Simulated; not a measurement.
Task: Lr III, configuration [Rn] 5f14 7s1. Calculated with a radial shooting solver on a logarithmic mesh with Libxc functionals: Dirac Kohn-Sham, PBE, spin-unpolarised, spherical densities, finite nucleus; Fermi nuclear charge, rms radius 5.95 fm (estimated from 0.836 A^(1/3) + 0.57 fm). Some entries of the table are withheld. Estimate them.

orbital,occ.,eigenvalue (hartree),<r> (bohr),r(max) (bohr)
1s1/2,2,-5632.479,0.01143,(1)
2s1/2,2,-1100.809,0.04704,0.04045
2p1/2,2,-1067.826,0.03733,0.02771
2p3/2,4,-816.8253,0.04918,0.03820
3s1/2,2,-287.8946,0.1234,0.1151
3p1/2,2,-272.2965,0.1149,0.1056
3p3/2,4,-212.7846,0.1361,0.1261
3d3/2,4,-188.2920,(2),0.09607
3d5/2,6,-177.1377,(3),0.1013
4s1/2,2,-78.36869,0.2656,0.2550
4p1/2,2,-70.99386,0.2620,0.2498
4p3/2,4,-54.62609,0.3018,0.2882
4d3/2,4,-43.03000,0.2947,0.2746
4d5/2,6,-40.17794,0.3059,0.2850
4f5/2,6,-24.89896,0.2873,0.2364
4f7/2,8,-24.09287,0.2926,0.2409
5s1/2,2,-18.77176,0.5361,0.5157
5p1/2,2,-15.65700,0.5500,0.5244
5p3/2,4,-11.31145,0.6330,0.5998
5d3/2,4,-6.76157,0.6869,0.6308
5d5/2,6,-6.12566,0.7148,0.6540
6s1/2,2,-3.18195,1.176,1.074
6p1/2,2,-2.23007,(4),1.157
6p3/2,4,-1.54771,(5),1.377
5f5/2,6,-1.08062,0.9724,0.7559
5f7/2,8,-0.98286,1.006,0.7724
7s1/2,1,-0.66924,2.998,2.673
6d3/2,0,-0.59351,2.346,(6)
6d5/2,0,-0.55449,2.487,(7)
7p1/2,0,-0.48711,3.562,3.161
7p3/2,0,-0.40810,4.138,3.746

Result: 
(1) 1s1/2 r(max) (bohr): 0.006496
(2) 3d3/2 <r> (bohr): 0.1165
(3) 3d5/2 <r> (bohr): 0.1225
(4) 6p1/2 <r> (bohr): 1.299
(5) 6p3/2 <r> (bohr): 1.573
(6) 6d3/2 r(max) (bohr): 1.870
(7) 6d5/2 r(max) (bohr): 1.986

Time and hardware: the calculation behind this took 0.22 s on one thread (processor not recorded).
